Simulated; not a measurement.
Computed with an electronic-structure code on PBE0-D4/def2-TZVP structures; ΔE is electronic, products minus reactants. CCSD(T)/CBS is the MP2 limit (def2-TZVPP, def2-QZVPP) plus CCSD(T) − MP2 in def2-TZVPP, frozen cores. Functionals use def2-TZVPP. One conformer a species, not always the lowest.

Reaction (redistribution): `BS[SiH2][SiH2]C` + `F[SiH2]C(F)[SiH3]` → `C[SiH2][SiH2][SiH2]F` + `BSC(F)[SiH3]`

CCSD(T)/CBS gives +0.85 eV.

Question: Another level gave +0.81 eV. Which?
A. PBE0/def2-TZVPP
B. HF/def2-TZVPP
C. ωB97X-V/def2-TZVPP
D. ωB97M-V/def2-TZVPP

Answer: C. ωB97X-V 0.81, ωB97M-V 0.88, PBE0 0.73, HF/def2-TZVPP 0.95 eV.

Largest T1 diagnostic among the species: 0.014.

From PBE to PBE0 (25 % exact exchange), in def2-TZVPP and without D4, ΔE moves by +0.08 eV.

CCSD(T)/CBS has its own doubt, a few kJ/mol and more with outer-core shells, so smaller differences from it don't rank the levels.

Wall-clock times of runs on species here: CCSD(T)/def2-TZVPP single point (4 runs), 7 s to 4.2 min each. They ran on 2 to 4 threads of various AMD EPYC and Arm Neoverse processors, plus one NVIDIA H100 GPU for one of the runs. Shared hosts and GPUs; development build.
